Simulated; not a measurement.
A set of 12 reactions (redistribution), with CCSD(T)/CBS values in kJ/mol:

| reaction | ΔE |
| --- | --- |
| `B[SiH2]Cl` + `O[SiH2][SiH2]F` → `O[SiH2][SiH2][SiH2]Cl` + `BF` | -51.4 |
| `[GeH3][O][GeH3]` + `O[SiH2]C#C[SiH3]` → `O[SiH2][GeH3]` + `[SiH3]C#C[O][GeH3]` | 133.8 |
| `C=N[SiH2]N1BC1` + `[GaH2][Br]` → `C=N[SiH2]Br` + `[GaH2][N]1BC1` | 54.5 |
| `O[SiH2]O[SiH2][SiH3]` + `CC[SiH2]O` → `O[SiH2]C[SiH2]O` + `CO[SiH2][SiH3]` | 149.5 |
| `[NH2][Al]([OH])[SiH3]` + `FC[SiH2]Br` → `[SiH3]C[SiH2]Br` + `[NH2][Al]([OH])[F]` | -299.9 |
| `C[Si](O)(Cl)Br` + `CC1(F)[SiH2][Se]1` → `C[Si](F)(Cl)Br` + `CC1(O)[SiH2][Se]1` | -42.9 |
| `OC[SiH]1C[SiH2]1` + `[OH][GaH2]` → `O[SiH]1C[SiH2]1` + `O[CH2][GaH2]` | 1.0 |
| `FC[SiH]([SiH3])S` + `C[SiH](S)Cl` → `FC[SiH]([SiH3])Cl` + `C[SiH](S)S` | -0.9 |
| `[CH3][Ga]([NH2])[NH2]` + `C[O][Ge][Cl]` → `C[O][Ga]([NH2])[NH2]` + `[CH3][Ge][Cl]` | 61.2 |
| `[GeH3][O][GeH3]` + `[CH3][GeH2][F]` → `[F][GeH2][GeH3]` + `C[O][GeH3]` | 100.9 |
| `O[SiH2][SiH](O)[SiH3]` + `C[O][Al]([NH2])[SiH3]` → `[NH2][Al]([SiH3])[SiH2]O` + `CO[SiH](O)[SiH3]` | 23.1 |
| `C[Si](O)(Cl)Br` + `OBC[SiH3]` → `O[Si]([SiH3])(Cl)Br` + `CCBO` | 79.5 |

Calculated with an electronic-structure code (gas phase, PBE0-D4/def2-TZVP geometries, no zero-point term in ΔE). CCSD(T)/CBS adds triple-zeta CCSD(T) − MP2 to the extrapolated MP2 energy (def2 sets, frozen cores). This one scheme is used for every species. DFT in def2-TZVPP. For Br, Ga, Ge, Se outer-core shells are correlated without core-valence functions, which leaves a few kJ/mol of doubt a bond. Scalar relativity is left out up to krypton. One conformer a species, not always the lowest. Close contacts that the SMILES don't draw, and that count in the energies: H···Si 1.64 Å in `OC[SiH]1C[SiH2]1`; H···Si 1.63 Å in `O[SiH]1C[SiH2]1`.

Give the mean, mean absolute and largest difference (level minus CCSD(T)/CBS, kJ/mol) for: PBE-D4, PBE0-D4, ωB97X-V, B2PLYP, PBE, PBE0, MP2/def2-TZVPP, SCS-MP2/def2-TZVPP, CCSD/def2-TZVPP, CCSD(T)/def2-TZVPP, HF/def2-QZVPP, MP2/def2-QZVPP, SCS-MP2/def2-QZVPP, CCSD/CBS(def2). (Estimate.)

Computed: 
```csv
level,mean,mean absolute,largest
PBE-D4,-3.9,14.4,-40.6
PBE0-D4,-3.5,9.8,-33.2
ωB97X-V,-0.1,5.2,17.3
B2PLYP,0.5,2.1,6.5
PBE,-3.9,14.4,-40.9
PBE0,-3.4,9.6,-33.4
MP2/def2-TZVPP,0.7,5.2,-17.7
SCS-MP2/def2-TZVPP,1.5,3.9,12.5
CCSD/def2-TZVPP,0.0,2.1,-8.5
CCSD(T)/def2-TZVPP,-0.1,2.0,-5.2
HF/def2-QZVPP,2.5,9.4,19.8
MP2/def2-QZVPP,0.8,5.6,-21.3
SCS-MP2/def2-QZVPP,1.7,4.8,13.8
CCSD/CBS(def2),0.1,1.9,-5.3
```

The largest T1 diagnostic in the set is 0.015, for `[OH][GaH2]` (customary mark 0.02).

CCSD(T)/CBS is a level of theory with its own doubt, and the functionals carry their triple-zeta basis error, so these figures describe this set and don't rank the functionals.

Wall times of runs on species here (4 to 13 atoms): PBE-D4/def2-TZVPP single point (46 runs), 0.4 to 16 s each on 2 to 4 threads, plus one NVIDIA H100 GPU for one of the runs; CCSD(T)/def2-QZVPP single point (3 runs), 4.3 to 28 s each on 2 threads, plus one NVIDIA H100 GPU for 2 of the runs; PBE0-D4/def2-TZVP relaxation (46 runs), 1.9 s to 9 min each on 2 to 4 threads, plus one NVIDIA H100 GPU for one of the runs; PBE0-D4/def2-TZVP vibrational analysis (33 runs), 2.1 s to 8.5 min each on 2 to 4 threads. They ran on various AMD EPYC, Arm Neoverse and Intel Xeon processors (where recorded). Some hosts and some GPUs were shared, so the times are rough. The program was a development build.
